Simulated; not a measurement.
Values are calculated unless marked as measured or tabulated.
All-electron atom: Bh15+ in [Rn] 5f3 6d1 7s2 (not the ground configuration). Level of theory: Dirac Kohn-Sham, BLYP, spin-unpolarised, spherical densities, finite nucleus; open shells are shared between the two j in proportion to 2j + 1; Fermi nuclear charge, rms radius 5.97 fm (estimated from 0.836 A^(1/3) + 0.57 fm) (a radial shooting solver on a logarithmic mesh with Libxc functionals).

Radial electron density D(r) = 4 pi r^2 rho(r):

```
   r/bohr * D(r) (the largest magnitude, 216, reaches the edge; | marks zero)
 0.002365 |                              *
 0.002731 |                                  *
 0.003154 |                                     *
 0.003672 |                                        *
  0.00424 |                                           *
 0.004897 |                                             *
 0.005701 |                                              *
 0.006584 |                                              *
 0.007604 |                                              *
 0.008852 |                                            *
  0.01022 |                                          *
  0.01181 |                                        *
  0.01374 |                                       *
  0.01587 |                                       *
  0.01833 |                                         *
  0.02134 |                                             *
  0.02465 |                                                 *
  0.02846 |                                                    *
  0.03314 |                                                      *
  0.03827 |                                                     *
   0.0442 |                                                 *
  0.05145 |                                             *
  0.05942 |                                            *
  0.06862 |                                              *
  0.07989 |                                                   *
  0.09226 |                                                      *
   0.1066 |                                                    *
    0.124 |                                             *
   0.1433 |                                      *
   0.1654 |                                    *
   0.1926 |                                      *
   0.2224 |                                         *
   0.2569 |                                       *
   0.2991 |                               *
   0.3454 |                      *
   0.3989 |                 *
   0.4643 |               *
   0.5363 |              *
   0.6193 |           *
    0.721 |        *
   0.8327 |      *
   0.9616 |    *
    1.119 |   *
    1.293 | *
    1.493 | *
    1.738 |*
    2.007 *
    2.318 *
    2.699 *
    3.117 *
      3.6 *
```

D(r) has 4 maxima, at r = 0.00633, 0.0331, 0.0945, 0.228 bohr, and minima at 0.0144, 0.0585, 0.164 bohr, inside which lie 2.19, 10.66, 30.08 electrons.

Cost: the calculation behind this took 0.2 s of wall time on one thread (processor not recorded).
